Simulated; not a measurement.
Results of a calculation; reference values are marked as such.
The mendelevium ion Md+, 100 electrons, occupied as [Rn] 5f13 7p1 (not the ground configuration).

Level of theory: scalar-relativistic Kohn-Sham, r2SCAN, spin-polarised, spherical densities, finite nucleus; open shells are filled with parallel spins first (spin-orbit coupling, left out, can overturn this in heavy ions); meta-GGA in the generalised Kohn-Sham scheme; Fermi nuclear charge, rms radius 5.89 fm (estimated from 0.836 A^(1/3) + 0.57 fm) (a radial shooting solver on a logarithmic mesh with Libxc functionals).

Energy parts (hartree):
| part | energy |
|---|---|
| total | -35612.3085 |
| kinetic | 43759.3333 |
| electron-nucleus | -91865.2469 |
| Hartree | 13054.4317 |
| exchange-correlation | -560.8266 |

Orbitals (lengths in bohr, moments of r in powers of bohr):
orbital  occ.  eigenvalue (hartree)   <1/r>
1s up       1             -5379.099   146.7
1s down     1             -5379.099   146.7
2s up       1             -1045.417   34.68
2s down     1             -1045.417   34.68
2p up       3             -836.2564   27.27
2p down     3             -836.2562   27.27
3s up       1             -272.3715   12.65
3s down     1             -272.3636   12.66
3p up       3             -215.3654   10.61
3p down     3             -215.3569   10.61
3d up       5             -172.7762   9.710
3d down     5             -172.7696   9.710
4s up       1             -73.50294   5.542
4s down     1             -73.49926   5.541
4p up       3             -54.90976   4.747
4p down     3             -54.90760   4.747
4d up       5             -38.59658   4.276
4d down     5             -38.59371   4.276
4f up       7             -22.23238   3.932
4f down     7             -22.22589   3.932
5s up       1             -17.19541   2.555
5s down     1             -17.17478   2.557
5p up       3             -11.25932   2.167
5p down     3             -11.23126   2.169
5d up       5              -5.64081   1.825
5d down     5              -5.60814   1.826
6s up       1              -2.65420   1.080
6s down     1              -2.62944   1.076
6p up       3              -1.28898  0.8229
6p down     3              -1.27416  0.8194
5f up       7              -0.53707   1.253
5f down     6              -0.50697   1.249
7p up       1              -0.23272  0.2506

The highest occupied level is 7p up at -6.333 eV. The density falls to 0.001 e/bohr^3 at r = 4.70 bohr. Summed over all electrons, <r^2> = 77.79 bohr^2, which gives a Langevin (diamagnetic) susceptibility term of -61.6 x 10^-6 cm^3/mol.

Timing: the run behind this took 0.32 s on one thread (processor not recorded).
